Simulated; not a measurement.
Values are calculated unless marked as measured or tabulated.
Question: All-electron atom: Fm83+ in [Ne] 3s2 3p5. Code: a radial shooting solver on a logarithmic mesh with Libxc functionals. Model: scalar-relativistic Kohn-Sham, LDA (Slater exchange, VWN5 correlation), spin-polarised, spherical densities, finite nucleus; open shells are filled with parallel spins first (spin-orbit coupling, left out, can overturn this in heavy ions); Fermi nuclear charge, rms radius 5.89 fm (estimated from 0.836 A^(1/3) + 0.57 fm). Some entries of the table are withheld. Estimate them.

orbital,occ.,eigenvalue (hartree),<r^2> (bohr^2)
1s up,1,-5525.489,0.0002051
1s down,1,-5525.270,0.0002051
2s up,1,(1),(2)
2s down,1,(3),(4)
2p up,3,-1096.009,0.002779
2p down,3,-1095.789,0.002779
3s up,1,(5),0.01741
3s down,1,(6),0.01741
3p up,3,-454.2507,0.01863
3p down,2,-453.7763,0.01864

Answer: 
(1) 2s up eigenvalue (hartree): -1293.497
(2) 2s up <r^2> (bohr^2): 0.002983
(3) 2s down eigenvalue (hartree): -1293.321
(4) 2s down <r^2> (bohr^2): 0.002982
(5) 3s up eigenvalue (hartree): -510.4540
(6) 3s down eigenvalue (hartree): -509.9760

Time and hardware: the calculation behind this needed 0.1 s (wall time) on one thread (processor not recorded).
